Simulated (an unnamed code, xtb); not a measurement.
One start relaxed at several levels (xtb for GFN2-xTB, else the unnamed code in def2-TZVP with def2 ECPs; the unnamed code runs restricted): LaF3 (intended: SMILES [F][La]([F])[F]), every atom displaced at random, sigma 0.20 A.

```xyz
4

La     0.2054    -0.0224    -0.0859
F      1.1825    -1.3730     0.6888
F     -2.0887    -0.3230     0.1179
F      0.7007     1.7184    -0.7207
```
Charge 0, spin multiplicity 1.

Bonds are judged by distance (1.2 times the sum of covalent radii, 1.32 for bridging hydrogen, 1.5 where pieces are held stiffly; atoms across a flat four-ring of two O, N, S or halogen bridges, and doubly bridged s-block atoms, are not joined).

```
level     first stationary point  lowering from it (kcal/mol)  final structure  point group  F–La bonds (Å)  lowest mode (cm⁻¹)  rough cost (core-s, shared machine)
--------  ----------------------  ---------------------------  ---------------  -----------  --------------  ------------------  -----------------------------------
GFN2-xTB                 minimum                          0.0       same bonds          C3v           1.986                  33                                    -
PBE                      minimum                          0.0       same bonds          C3v           2.157                  75                                   90
PBE0                     minimum                          0.0       same bonds          C3v           2.144                  69                                  100
```

Spin–orbit coupling is left out, which matters for heavy atoms.
